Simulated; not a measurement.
He+, configuration 1s0.75 2p0.25 (fractional occupations, a model configuration).

Calculated with a radial shooting solver on a logarithmic mesh with Libxc functionals: scalar-relativistic Kohn-Sham, MS2 meta-GGA, spin-unpolarised, spherical densities, finite nucleus; meta-GGA in the generalised Kohn-Sham scheme; Gaussian nuclear charge, rms radius 1.6755 fm; without spin polarisation the odd electron is poorly described.

Energy parts (hartree):
part                    energy
total                 -1.57098
kinetic                1.55918
electron-nucleus      -3.17709
Hartree                0.42787
exchange-correlation  -0.38094

Orbitals (lengths in bohr, moments of r in powers of bohr; r(max) is where P^2 peaks; r(90%) holds 90 % of the orbital's charge):
| orbital | occ. | eigenvalue (hartree) | <r> | r(max) | r(90%) |
|---|---|---|---|---|---|
| 1s | 0.75 | -1.60148 | 0.7585 | 0.4992 | 1.35 |
| 2p | 0.25 | -0.23773 | 3.305 | 2.658 | 5.32 |

The highest occupied level is 2p at -6.469 eV. The electron density at the nucleus is 1.91 e/bohr^3 (large components only). Summed over all electrons, <r^2> = 3.877 bohr^2, which gives a Langevin (diamagnetic) susceptibility term of -3.07 x 10^-6 cm^3/mol.

Empty levels of this run are not shown, since the potential may be unsettled where no density lies.

The calculation behind this needed 0.08 s (wall time) on one thread (processor not recorded).
